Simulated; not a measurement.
Values are calculated unless marked as measured or tabulated.
The polonium ion Po19+, 65 electrons, occupied as [Kr] 4d10 4f14 5s2 5p3.

Code: a radial shooting solver on a logarithmic mesh with Libxc functionals. Model: Dirac Kohn-Sham, exchange-only PBE, spin-unpolarised, spherical densities, finite nucleus; open shells fill j = l - 1/2 first; Fermi nuclear charge, rms radius 5.5628 fm.

Energy parts (eV):
total: -601538.61
kinetic: 706583.99
electron-nucleus: -1499371.13
Hartree: 201771.75
exchange: -10523.23

Orbitals (lengths in bohr, moments of r in powers of bohr):
| orbital | occ. | eigenvalue (eV) | <r^2> | <r^4> | <r> | <1/r> |
|---|---|---|---|---|---|---|
| 1s1/2 | 2 | -93473.77 | 0.0003357 | 3.139e-07 | 0.01554 | 105.1 |
| 2s1/2 | 2 | -17211.03 | 0.005018 | 0.00004446 | 0.06467 | 26.12 |
| 2p1/2 | 2 | -16570.30 | 0.003515 | 0.00002603 | 0.05290 | 26.08 |
| 2p3/2 | 4 | -14113.21 | 0.004692 | 0.00004320 | 0.06207 | 20.53 |
| 3s1/2 | 2 | -4495.281 | 0.03245 | 0.001595 | 0.1680 | 9.576 |
| 3p1/2 | 2 | -4203.597 | 0.02940 | 0.001374 | 0.1586 | 9.491 |
| 3p3/2 | 4 | -3650.749 | 0.03567 | 0.001992 | 0.1752 | 8.033 |
| 3d3/2 | 4 | -3171.762 | 0.02708 | 0.001293 | 0.1519 | 7.936 |
| 3d5/2 | 6 | -3054.828 | 0.02877 | 0.001444 | 0.1569 | 7.616 |
| 4s1/2 | 2 | -1361.549 | 0.1535 | 0.03385 | 0.3687 | 4.091 |
| 4p1/2 | 2 | -1233.489 | 0.1548 | 0.03523 | 0.3688 | 3.984 |
| 4p3/2 | 4 | -1095.046 | 0.1842 | 0.04963 | 0.4028 | 3.483 |
| 4d3/2 | 4 | -886.1523 | 0.1880 | 0.05473 | 0.4039 | 3.298 |
| 4d5/2 | 6 | -860.0657 | 0.1976 | 0.06032 | 0.4144 | 3.188 |
| 4f5/2 | 6 | -587.5653 | 0.2012 | 0.07278 | 0.4135 | 2.895 |
| 4f7/2 | 8 | -581.2808 | 0.2061 | 0.07616 | 0.4188 | 2.855 |
| 5s1/2 | 2 | -554.4237 | 0.6343 | 0.5511 | 0.7548 | 1.869 |
| 5p1/2 | 2 | -504.8793 | 0.6826 | 0.6442 | 0.7819 | 1.783 |
| 5p3/2 | 1 | -469.1507 | 0.7842 | 0.8453 | 0.8385 | 1.623 |

The highest occupied level is 5p3/2 at -469.15 eV. The density falls to 0.001 e/bohr^3 at r = 1.74 bohr. Summed over all electrons, <r^2> = 10.15 bohr^2, which gives a Langevin (diamagnetic) susceptibility term of -8.04 x 10^-6 cm^3/mol. The electron density at the nucleus is 3.217e+06 e/bohr^3. For comparison, the ionisation energy in NIST's Atomic Spectra Database is 502 eV (theoretical). In exact Kohn-Sham theory the highest level is minus the ionisation energy; the functional's error, spin-orbit coupling or QED terms that a run lacks, the filling of open shells and the uncertainty of a tabulated value can all part the two.

Beside tabulated values, note that spin-unpolarised runs miss the spin-polarisation part of the exchange energy of open shells.

Time and hardware: the run behind this took 0.12 s of wall time on one thread (processor not recorded).
